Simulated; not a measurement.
Polarisability of the seaborgium ion Sg3+, [Rn] 5f14 6d3, at imaginary frequency. Method: scalar-relativistic Kohn-Sham, PBE, spin-polarised, spherical densities, finite nucleus; open shells are filled with parallel spins first (spin-orbit coupling, left out, can overturn this in heavy ions); Fermi nuclear charge, rms radius 5.97 fm (estimated from 0.836 A^(1/3) + 0.57 fm); computed with a radial shooting solver on a logarithmic mesh with Libxc functionals. Response by self-consistent Sternheimer equations with the Hartree and adiabatic LDA kernel, the relativistic mass of each level held fixed and spin-orbit coupling left out.

w (hartree),alpha1(iw) (bohr^3)
0.00266,10.83
0.0143,10.82
0.0360,10.78
0.0697,10.65
0.118,10.33
0.186,9.739
0.280,8.810
0.413,7.607
0.605,6.255
0.892,4.860
1.35,3.502
2.12,2.262
3.59,1.243
6.94,0.5163
17.5,0.1210

Static values: alpha1 = 10.83 bohr^3 (1.605 angstrom^3; uncoupled 16.78). C6 = 73.12, triple-dipole C9 = 509.4 atomic units. One-pole (London) frequency 4 C6 / (3 alpha1^2) = 0.831 hartree, against 1.104 for minus the highest occupied eigenvalue.

Run time: the calculation behind this needed 2.3 s of wall time on one thread (processor not recorded).
